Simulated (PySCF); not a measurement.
C$_{2}$H$_{6}$BF$_{3}$O, charge -1, doublet, at the geometry of the source list (a state made from the parent by changing its charge; the spin is typed, not shown lowest) (in this run its highest filled SCF level lies above zero, so its values depend strongly on the basis, on diffuse functions most of all); MN12L/3-21G run with PySCF.

The PySCF input:
```python
from pyscf import gto, scf, dft

mol = gto.M(
    atom='''
B    -0.844900   -0.569300    1.195100
F    -0.126400    0.229000    2.011500
F    -0.594300   -1.876400    1.329600
F    -2.132100   -0.225400    1.079800
C     1.113900   -0.680500   -0.549400
O    -0.215900   -0.204100   -0.369200
C    -0.346800    1.181800   -0.669800
H     1.808100   -0.168100    0.122100
H     1.107400   -1.744700   -0.323000
H     1.408800   -0.520900   -1.588300
H    -0.104900    1.340400   -1.722400
H     0.310000    1.784000   -0.036400
H    -1.382900    1.454300   -0.479600
''',
    basis='3-21g',
    charge=-1,
    spin=1,
    verbose=4,
)

mf = dft.UKS(mol)
mf.xc = 'mn12l'
mf.kernel()
```

Question: Write the output that PySCF gives for this input, abridged.

Answer: 
```
PySCF version 2.14.0

[INPUT] verbose = 4
[INPUT] num. atoms = 13
[INPUT] num. electrons = 59
[INPUT] charge = -1
[INPUT] spin (= nelec alpha-beta = 2S) = 1
[INPUT] symmetry False subgroup None
[INPUT] Mole.unit = angstrom
[INPUT] Symbol           X                Y                Z      unit          X                Y                Z       unit  Magmom
[INPUT]  1 B     -0.844900000000  -0.569300000000   1.195100000000 AA   -1.596629602645  -1.075821082715   2.258411691468 Bohr   0.0
[INPUT]  2 F     -0.126400000000   0.229000000000   2.011500000000 AA   -0.238861382145   0.432747282525   3.801184099563 Bohr   0.0
[INPUT]  3 F     -0.594300000000  -1.876400000000   1.329600000000 AA   -1.123064235829  -3.545882100134   2.512579855222 Bohr   0.0
[INPUT]  4 F     -2.132100000000  -0.225400000000   1.079800000000 AA   -4.029085070185  -0.425944268477   2.040526269305 Bohr   0.0
[INPUT]  5 C      1.113900000000  -0.680500000000  -0.549400000000 AA    2.104965930153  -1.285958627767  -1.038215532836 Bohr   0.0
[INPUT]  6 O     -0.215900000000  -0.204100000000  -0.369200000000 AA   -0.407991870294  -0.385693102024  -0.697686885189 Bohr   0.0
[INPUT]  7 C     -0.346800000000   1.181800000000  -0.669800000000 AA   -0.655357019999   2.233278334011  -1.265738558234 Bohr   0.0
[INPUT]  8 H      1.808100000000  -0.168100000000   0.122100000000 AA    3.416813805826  -0.317662961539   0.230735559809 Bohr   0.0
[INPUT]  9 H      1.107400000000  -1.744700000000  -0.323000000000 AA    2.092682710343  -3.297005169529  -0.610381538235 Bohr   0.0
[INPUT] 10 H      1.408800000000  -0.520900000000  -1.588300000000 AA    2.662246164287  -0.984358338286  -3.001452003647 Bohr   0.0
[INPUT] 11 H     -0.104900000000   1.340400000000  -1.722400000000 AA   -0.198232270467   2.532988897367  -3.254864276951 Bohr   0.0
[INPUT] 12 H      0.310000000000   1.784000000000  -0.036400000000 AA    0.585815098615   3.371271406224  -0.068786030934 Bohr   0.0
[INPUT] 13 H     -1.382900000000   1.454300000000  -0.479600000000 AA   -2.613302257661   2.748228702955  -0.906312649341 Bohr   0.0

nuclear repulsion = 351.375981681705
number of shells = 47
number of NR pGTOs = 123
number of NR cGTOs = 75
basis = 3-21g
ecp = {}

******** <class 'pyscf.dft.uks.UKS'> ********
method = UKS
initial guess = minao
damping factor = 0
level_shift factor = 0
DIIS = <class 'pyscf.scf.diis.CDIIS'>
diis_start_cycle = 1
diis_space = 8
diis_damp = 0
SCF conv_tol = 1e-09
SCF conv_tol_grad = None
SCF max_cycles = 50
direct_scf = True
direct_scf_tol = 1e-13
number electrons alpha = 30  beta = 29
XC library pyscf.dft.libxc version 7.1.2
    S. Lehtola, C. Steigemann, M. J. T. Oliveira, and M. A. L. Marques,  SoftwareX 7, 1–5 (2018)
XC functionals = mn12l
    R. Peverati and D. G. Truhlar,  Phys. Chem. Chem. Phys. 14, 13171 (2012)
    R. Peverati and D. G. Truhlar,  Phys. Chem. Chem. Phys. 14, 13171 (2012)
radial grids:
    Treutler-Ahlrichs [JCP 102, 346 (1995); DOI:10.1063/1.469408] (M4) radial grids

becke partition: Becke, JCP 88, 2547 (1988); DOI:10.1063/1.454033
pruning grids: <function nwchem_prune>
grids dens level: 3
symmetrized grids: False
atomic radii adjust function: <function treutler_atomic_radii_adjust>
small_rho_cutoff = 0
Set gradient conv threshold to 3.16228e-05
tot grids = 158000
init E= -476.808477967148

cycle= 1 E= -476.12799915369  delta_E= 0.68  |g|= 0.768  |ddm|= 3.64
cycle= 2 E= -476.01270086056  delta_E= 0.115  |g|= 0.937  |ddm|= 5.58
cycle= 3 E= -476.30692879519  delta_E= -0.294  |g|= 0.146  |ddm|= 3.77
cycle= 4 E= -476.315418918167  delta_E= -0.00849  |g|= 0.0467  |ddm|= 1.18
cycle= 5 E= -476.316373504397  delta_E= -0.000955  |g|= 0.00944  |ddm|= 0.159
cycle= 6 E= -476.316435603238  delta_E= -6.21e-05  |g|= 0.00637  |ddm|= 0.167
cycle= 7 E= -476.316465475204  delta_E= -2.99e-05  |g|= 0.00162  |ddm|= 0.0534
cycle= 8 E= -476.316470085664  delta_E= -4.61e-06  |g|= 0.000585  |ddm|= 0.0567
cycle= 9 E= -476.31647028375  delta_E= -1.98e-07  |g|= 0.00047  |ddm|= 0.012
cycle= 10 E= -476.31647043773  delta_E= -1.54e-07  |g|= 0.000123  |ddm|= 0.00519
cycle= 11 E= -476.316470448795  delta_E= -1.11e-08  |g|= 5.16e-05  |ddm|= 0.00163
cycle= 12 E= -476.316470449955  delta_E= -1.16e-09  |g|= 1.96e-05  |ddm|= 0.000314
cycle= 13 E= -476.316470450183  delta_E= -2.29e-10  |g|= 6.49e-06  |ddm|= 0.000168
Extra cycle  E= -476.316470450192  delta_E= -8.19e-12  |g|= 6.2e-06  |ddm|= 6.63e-05
converged SCF energy = -476.316470450192  <S^2> = 0.75119957  2S+1 = 2.0011992
```
